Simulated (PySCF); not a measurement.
Stepwise substitution at one centre (In N(CH3)2-H). Gas-phase values, no solvent. One relaxed conformer stands for each flexible species; it need not be the lowest. Strings in code marks are SMILES.

The four lowest singlet excitations (Tamm–Dancoff). Calculation: PBE-D3(BJ)/def2-TZVP // CAM-B3LYP-D3(BJ)/def2-SVP (PySCF 2.14.0). Excitations are Tamm–Dancoff values on a coarser integration grid. The basis has no diffuse functions, so Rydberg states are missing or too high.

| state | energy (eV) | wavelength (nm) | oscillator strength |
|---|---|---|---|
| S1 | 3.42 | 362 | 0.000 |
| S2 | 3.67 | 338 | 0.165 |
| S3 | 4.05 | 306 | 0.036 |
| S4 | 4.16 | 298 | 0.053 |

Problem. Name which member gives these states.
(A) `C[N](C)[In]([N](C)C)[N](C)C`
(B) `C[N](C)[InH][N](C)C` (C–N–In–N torsion -170°, N–In–N–C torsion 9°)
(C) `C[N](C)[InH2]`

Solution. B, `C[N](C)[InH][N](C)C` (C–N–In–N torsion -170°, N–In–N–C torsion 9°)
